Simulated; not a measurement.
Start from `C[SiH]([SiH3])BN` and change one atom or group to get `C[SiH]([SiH3])[AsH2]`.

PBE0-D4/def2-TZVP geometries, multiplicity 1. Each molecule was computed in one conformer, which needn't be the lowest.

Scalar relativity is left out up to krypton.

```csv
property,`C[SiH]([SiH3])BN`
LUMO energy (ωB97M-V/def2-TZVPP) / eV,1.12
HOMO–LUMO gap (ωB97M-V/def2-TZVPP) / eV,10.47
size of the dipole moment (B3LYP/def2-TZVPP) / D,2.27
size of the dipole moment (PBE/def2-TZVPP) / D,2.32
HOMO–LUMO gap (B3LYP/def2-TZVPP) / eV,6.24
HOMO–LUMO gap (PBE0/def2-TZVPP) / eV,6.60
```

**Question.** What does the change do to each property? (Best estimate.)

**Answer.** The program gave:
```json
{"property": "LUMO energy (ωB97M-V/def2-TZVPP) / eV", "`C[SiH]([SiH3])[AsH2]`": "1.49", "shift": "0.37"}
{"property": "HOMO–LUMO gap (ωB97M-V/def2-TZVPP) / eV", "`C[SiH]([SiH3])[AsH2]`": "10.56", "shift": "0.09"}
{"property": "size of the dipole moment (B3LYP/def2-TZVPP) / D", "`C[SiH]([SiH3])[AsH2]`": "0.90", "shift": "-1.37"}
{"property": "size of the dipole moment (PBE/def2-TZVPP) / D", "`C[SiH]([SiH3])[AsH2]`": "0.90", "shift": "-1.42"}
{"property": "HOMO–LUMO gap (B3LYP/def2-TZVPP) / eV", "`C[SiH]([SiH3])[AsH2]`": "6.54", "shift": "0.30"}
{"property": "HOMO–LUMO gap (PBE0/def2-TZVPP) / eV", "`C[SiH]([SiH3])[AsH2]`": "6.91", "shift": "0.31"}
```

With PBE0 the HOMO rises by 0.22 eV and the LUMO rises by 0.53 eV, so the gap widens by about 0.31 eV. PBE moves the HOMO by 0.10 eV and ωB97M-V by 0.28 eV. Dipoles are sizes alone; their direction can turn.

B3LYP here is the variant with VWN-RPA as its local correlation; programs differ in this.

Positive LUMOs are unbound, so they and the gaps depend on the basis.

Wall-clock times of runs on species here (13 to 15 atoms): PBE0-D4/def2-TZVPP single point (2 runs), 4 to 4.2 s each; wB97M-V/def2-TZVPP single point (2 runs), 14 to 16 s each; PBE0-D4/def2-TZVP relaxation (2 runs), 26 to 38 s each. They ran on 4 threads of Arm Neoverse V2. The hosts were shared, and the program was a development build.
